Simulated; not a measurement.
Results of a calculation; reference values are marked as such.
Th LVIII, configuration [Ar] 3d10 4s2 4p3 (the NIST ground configuration). Level of theory: scalar-relativistic Kohn-Sham, exchange-only LDA, spin-polarised, spherical densities, point nucleus; open shells are filled with parallel spins first (spin-orbit coupling, left out, can overturn this in heavy ions) (a radial shooting solver on a logarithmic mesh with Libxc functionals).

Unscreened Slater integrals over Kohn-Sham orbitals (eV). They are taken over the spin-up orbitals.

integral    value
F0(4p,4p)  78.664
F2(4p,4p)  40.668
F0(4p,4s)  80.123
G1(4p,4s)  53.599
F0(4p,3d)  99.340
F2(4p,3d)  29.406
G1(4p,3d)  9.5127
G3(4p,3d)  9.7055
F0(4p,3p)  97.636
F2(4p,3p)  31.338
G0(4p,3p)  8.6150
G2(4p,3p)  10.319
F0(4s,4s)  81.750
F0(4s,3d)  102.01
G2(4s,3d)  10.106
F0(4s,3p)  100.21
G1(4s,3p)  10.469
F0(3d,3d)  177.81
F2(3d,3d)  91.241
F4(3d,3d)  58.858
F0(3d,3p)  166.30
F2(3d,3p)  79.928
G1(3d,3p)  86.796
G3(3d,3p)  57.605
F0(3p,3p)  159.72
F2(3p,3p)  79.655

Derived for the open shells (J is the average intra-shell exchange parameter used in DFT+U). 4p: J = F2/5 = 8.134 eV.

Timing: the run behind this took 0.18 s of wall time on one thread (processor not recorded).
